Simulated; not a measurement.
Isolated molecules relaxed with PBE0-D4/def2-TZVP; ΔE leaves out vibrations. CCSD(T)/CBS is the MP2 limit (def2-TZVPP, def2-QZVPP) plus CCSD(T) − MP2 in def2-TZVPP, frozen cores. This one scheme is used for every species, atoms too. Functionals use def2-TZVPP. No spin–orbit coupling; open shells (•) take unrestricted orbitals. Spin–orbit coupling would lower the free atoms: a little for C, F; strongly for I. def2 core potentials past Kr. For I outer-core shells are correlated without core-valence functions, so the limit isn't a true one: a few kJ/mol of doubt a bond, and 10 to 20 or more in all where bonds break to atoms.

Consider the atomization: `FC(F)I` → C• + 2 F• + H• + I•.

```tsv
level	ΔE (eV)	difference from CCSD(T)/CBS
BLYP-D4	17.09	0.13
r2SCAN-D4	17.06	0.10
PBE0-D4	17.02	0.06
CAM-B3LYP-D4	16.90	-0.06
ωB97M-V	16.86	-0.10
PBE	17.75	0.79
revPBE	16.82	-0.14
BHLYP	15.60	-1.36
HF/def2-SVP	10.93	-6.03
CCSD/def2-TZVPP	15.90	-1.06
CCSD(T)/CBS	16.96	0
```

Largest T1 diagnostic among the species: 0.011.

From r2SCAN to r2SCAN0 (25 % exact exchange), in def2-TZVPP and without D4, ΔE moves by −0.67 eV: exact exchange takes away binding that semilocal exchange gives to molecules. At CCSD(T), def2-SVP lies −1.28 eV from the extrapolated value and def2-TZVPP −0.61 eV: correlation converges slowly with the basis, and small sets miss more of it in the bonded molecule than in its fragments. In def2-TZVPP, CCSD(T) changes the Hartree–Fock value by +5.45 eV (the triples alone add +0.46 eV) and MP2 changes it by +6.26 eV; breaking electron pairs costs correlation energy, which Hartree–Fock lacks.

For atomizations the MP2-based limit and the directly extrapolated one differ by several kJ/mol either way, and by 10 to 25 for some Ge, Se and Sn compounds, so smaller differences from it don't rank the levels.

Wall times of runs on species here (5 atoms): BLYP-D4/def2-TZVPP single point, 1.1 s; CAM-B3LYP-D4/def2-TZVPP single point, 2 s; r2SCAN-D4/def2-TZVPP single point, 2.3 s; wB97M-V/def2-TZVPP single point, 5.5 s; PBE0-D4/def2-TZVP relaxation, 15 s; PBE0-D4/def2-TZVP vibrational analysis, 48 s. They ran on 2 threads (processor not recorded). The program was a development build.
